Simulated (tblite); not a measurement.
Parent: `[CH3:1][C:2]([CH3:3])=[C:4]([CH:5]=[O:6])[CH2:7][SiH2:8][Cl:9]` with C2–C4–C5–O6 -179°, C2–C4–C7–Si8 176°, C4–C7–Si8–Cl9 -177°, C6H11ClOSi.

Structures optimised with GFN2-xTB, isolated species. One conformer each, not checked by frequencies here.

```json
{"coordinate of the parent": "C1–C2", "value": "1.492 Å"}
{"coordinate of the parent": "C2–C3", "value": "1.494 Å"}
{"coordinate of the parent": "C2=C4", "value": "1.356 Å"}
{"coordinate of the parent": "C4–C5", "value": "1.437 Å"}
{"coordinate of the parent": "C5=O6", "value": "1.220 Å"}
{"coordinate of the parent": "C4–C7", "value": "1.497 Å"}
{"coordinate of the parent": "C7–Si8", "value": "1.915 Å"}
{"coordinate of the parent": "Si8–Cl9", "value": "2.080 Å"}
{"coordinate of the parent": "C1–C2–C3", "value": "114.5°"}
{"coordinate of the parent": "C1–C2–C4", "value": "125.9°"}
{"coordinate of the parent": "C3–C2–C4", "value": "119.6°"}
{"coordinate of the parent": "C2–C4–C5", "value": "123.8°"}
{"coordinate of the parent": "C2–C4–C7", "value": "122.1°"}
{"coordinate of the parent": "C5–C4–C7", "value": "114.1°"}
{"coordinate of the parent": "C4–C5–O6", "value": "122.7°"}
{"coordinate of the parent": "C4–C7–Si8", "value": "114.0°"}
{"coordinate of the parent": "C7–Si8–Cl9", "value": "99.0°"}
```

Problem. How does the shared frame change in `[CH3:1][C:2]([CH3:3])=[C:4]([CH:5]=[O:6])[C:7](=[O:8])[SiH2:9][Cl:10]` with C2–C4–C5–O6 -160°, C2–C4–C7–O8 -33°, C4–C7–Si9–Cl10 -50°, C6H9ClO2Si? Atoms pair as C1 = C3, C2 = C2, C3 = C1, C4 = C4, C5 = C5, O6 = O6, C7 = C7, Si8 = Si9, Cl9 = Cl10 (parent first).

Solution. 
```tsv
parent	relative	value in the relative	change
C1–C2	C3–C2	1.492 Å	0.000
C2–C3	C2–C1	1.484 Å	-0.010
C2=C4	C2=C4	1.363 Å	+0.007
C4–C5	C4–C5	1.441 Å	+0.004
C5=O6	C5=O6	1.217 Å	-0.003
C4–C7	C4–C7	1.480 Å	-0.017
C7–Si8	C7–Si9	1.939 Å	+0.024
Si8–Cl9	Si9–Cl10	2.020 Å	-0.060
C1–C2–C3	C3–C2–C1	115.1°	+0.6
C1–C2–C4	C3–C2–C4	122.2°	-3.7
C3–C2–C4	C1–C2–C4	122.5°	+2.9
C2–C4–C5	C2–C4–C5	125.1°	+1.3
C2–C4–C7	C2–C4–C7	122.7°	+0.6
C5–C4–C7	C5–C4–C7	112.0°	-2.1
C4–C5–O6	C4–C5–O6	123.4°	+0.7
C4–C7–Si8	C4–C7–Si9	116.2°	+2.2
C7–Si8–Cl9	C7–Si9–Cl10	109.0°	+10.0
```

Of the parent's bonds, Si8–Cl9 changes most (-0.060 Å). Bonds of the relative outside the shared frame: C7=O8 1.211 Å.

Problem. How does the shared frame change in `[CH3:1]/[C:2]([SiH3:3])=[C:4](\[CH:5]=[O:6])[CH2:7][SiH2:8][Cl:9]` with C2–C4–C5–O6 -159°, C2–C4–C7–Si8 124°, C4–C7–Si8–Cl9 -33°, C5H11ClOSi2? Atoms pair as C1 = C1, C2 = C2, C4 = C4, C5 = C5, O6 = O6, C7 = C7, Si8 = Si8, Cl9 = Cl9 (parent first).

Solution. 
| parent | relative | value in the relative | change |
| --- | --- | --- | --- |
| C1–C2 | C1–C2 | 1.499 Å | +0.007 |
| C2=C4 | C2=C4 | 1.350 Å | -0.006 |
| C4–C5 | C4–C5 | 1.455 Å | +0.018 |
| C5=O6 | C5=O6 | 1.213 Å | -0.007 |
| C4–C7 | C4–C7 | 1.493 Å | -0.004 |
| C7–Si8 | C7–Si8 | 1.919 Å | +0.004 |
| Si8–Cl9 | Si8–Cl9 | 2.021 Å | -0.059 |
| C1–C2–C4 | C1–C2–C4 | 122.2° | -3.7 |
| C2–C4–C5 | C2–C4–C5 | 123.5° | -0.3 |
| C2–C4–C7 | C2–C4–C7 | 124.7° | +2.6 |
| C5–C4–C7 | C5–C4–C7 | 111.6° | -2.5 |
| C4–C5–O6 | C4–C5–O6 | 122.3° | -0.4 |
| C4–C7–Si8 | C4–C7–Si8 | 111.5° | -2.5 |
| C7–Si8–Cl9 | C7–Si8–Cl9 | 108.6° | +9.6 |

Of the parent's bonds, Si8–Cl9 changes most (-0.059 Å). Bonds of the relative outside the shared frame: C2–Si3 1.899 Å.

Problem. How does the shared frame change in `[CH3:1][C:2]([CH3:3])=[C:4]([CH:5]=[O:6])[CH2:7][SiH2:8][CH2:9][Cl:10]` with C2–C4–C5–O6 -179°, C2–C4–C7–Si8 177°, C4–C7–Si8–C9 -177°, C7–Si8–C9–Cl10 61°, C7H13ClOSi? Atoms pair as C1 = C1, C2 = C2, C3 = C3, C4 = C4, C5 = C5, O6 = O6, C7 = C7, Si8 = Si8 (parent first).

Solution. 
```json
{"parent": "C1–C2", "relative": "C1–C2", "value in the relative": "1.493 Å", "change": "+0.001"}
{"parent": "C2–C3", "relative": "C2–C3", "value in the relative": "1.495 Å", "change": "+0.001"}
{"parent": "C2=C4", "relative": "C2=C4", "value in the relative": "1.356 Å", "change": "0.000"}
{"parent": "C4–C5", "relative": "C4–C5", "value in the relative": "1.437 Å", "change": "0.000"}
{"parent": "C5=O6", "relative": "C5=O6", "value in the relative": "1.219 Å", "change": "-0.001"}
{"parent": "C4–C7", "relative": "C4–C7", "value in the relative": "1.495 Å", "change": "-0.002"}
{"parent": "C7–Si8", "relative": "C7–Si8", "value in the relative": "1.913 Å", "change": "-0.002"}
{"parent": "C1–C2–C3", "relative": "C1–C2–C3", "value in the relative": "114.5°", "change": "0.0"}
{"parent": "C1–C2–C4", "relative": "C1–C2–C4", "value in the relative": "126.0°", "change": "+0.1"}
{"parent": "C3–C2–C4", "relative": "C3–C2–C4", "value in the relative": "119.5°", "change": "-0.1"}
{"parent": "C2–C4–C5", "relative": "C2–C4–C5", "value in the relative": "123.7°", "change": "-0.1"}
{"parent": "C2–C4–C7", "relative": "C2–C4–C7", "value in the relative": "122.0°", "change": "-0.1"}
{"parent": "C5–C4–C7", "relative": "C5–C4–C7", "value in the relative": "114.2°", "change": "+0.1"}
{"parent": "C4–C5–O6", "relative": "C4–C5–O6", "value in the relative": "122.9°", "change": "+0.2"}
{"parent": "C4–C7–Si8", "relative": "C4–C7–Si8", "value in the relative": "114.1°", "change": "+0.1"}
```

No shared bond changes by more than 0.004 Å. Bonds of the relative outside the shared frame: Si8–C9 1.935, C9–Cl10 1.780 Å.

Problem. How does the shared frame change in `[CH3:1][C:2]([CH3:3])=[C:4]([CH:5]=[O:6])[C@H:7]([CH3:8])[SiH2:9][Cl:10]` with C2–C4–C5–O6 -166°, C2–C4–C7–C8 -100°, C4–C7–Si9–Cl10 -41°, C7H13ClOSi? Atoms pair as C1 = C3, C2 = C2, C3 = C1, C4 = C4, C5 = C5, O6 = O6, C7 = C7, Si8 = Si9, Cl9 = Cl10 (parent first).

Solution. 
```csv
parent,relative,value in the relative,change
C1–C2,C3–C2,1.496 Å,+0.004
C2–C3,C2–C1,1.499 Å,+0.005
C2=C4,C2=C4,1.351 Å,-0.005
C4–C5,C4–C5,1.448 Å,+0.011
C5=O6,C5=O6,1.215 Å,-0.005
C4–C7,C4–C7,1.504 Å,+0.007
C7–Si8,C7–Si9,1.923 Å,+0.008
Si8–Cl9,Si9–Cl10,2.023 Å,-0.057
C1–C2–C3,C3–C2–C1,113.6°,-0.9
C1–C2–C4,C3–C2–C4,124.6°,-1.3
C3–C2–C4,C1–C2–C4,121.7°,+2.1
C2–C4–C5,C2–C4–C5,123.4°,-0.4
C2–C4–C7,C2–C4–C7,124.2°,+2.1
C5–C4–C7,C5–C4–C7,112.4°,-1.7
C4–C5–O6,C4–C5–O6,122.6°,-0.1
C4–C7–Si8,C4–C7–Si9,111.8°,-2.2
C7–Si8–Cl9,C7–Si9–Cl10,109.3°,+10.3
```

Of the parent's bonds, Si8–Cl9 changes most (-0.057 Å). Bonds of the relative outside the shared frame: C7–C8 1.530 Å.

Problem. How does the shared frame change in `[CH3:1][O:2]/[C:3]([CH3:4])=[C:5](/[CH:6]=[O:7])[CH2:8][SiH2:9][Cl:10]` with C1–O2–C3–C4 13°, C3–C5–C6–O7 -177°, C3–C5–C8–Si9 51°, C5–C8–Si9–Cl10 21°, C6H11ClO2Si? Atoms pair as C2 = C3, C3 = C4, C4 = C5, C5 = C6, O6 = O7, C7 = C8, Si8 = Si9, Cl9 = Cl10 (parent first).

Solution. 
| parent | relative | value in the relative | change |
| --- | --- | --- | --- |
| C2–C3 | C3–C4 | 1.492 Å | -0.002 |
| C2=C4 | C3=C5 | 1.356 Å | 0.000 |
| C4–C5 | C5–C6 | 1.447 Å | +0.010 |
| C5=O6 | C6=O7 | 1.212 Å | -0.008 |
| C4–C7 | C5–C8 | 1.502 Å | +0.005 |
| C7–Si8 | C8–Si9 | 1.907 Å | -0.008 |
| Si8–Cl9 | Si9–Cl10 | 2.026 Å | -0.054 |
| C3–C2–C4 | C4–C3–C5 | 127.1° | +7.5 |
| C2–C4–C5 | C3–C5–C6 | 124.6° | +0.8 |
| C2–C4–C7 | C3–C5–C8 | 118.7° | -3.4 |
| C5–C4–C7 | C6–C5–C8 | 116.6° | +2.5 |
| C4–C5–O6 | C5–C6–O7 | 124.7° | +2.0 |
| C4–C7–Si8 | C5–C8–Si9 | 113.3° | -0.7 |
| C7–Si8–Cl9 | C8–Si9–Cl10 | 110.5° | +11.5 |

Of the parent's bonds, Si8–Cl9 changes most (-0.054 Å). Bonds of the relative outside the shared frame: C1–O2 1.408, O2–C3 1.359 Å.

All values are computed, not measured.

Cost: 6 timed runs behind this (GFN2-xTB geometry optimisation; inputs of 19 to 23 atoms) needed 1.7 to 4.2 s of wall time each (median 2.5 s), on one thread of various Arm Neoverse and Intel Xeon processors. The hosts were shared with other jobs.
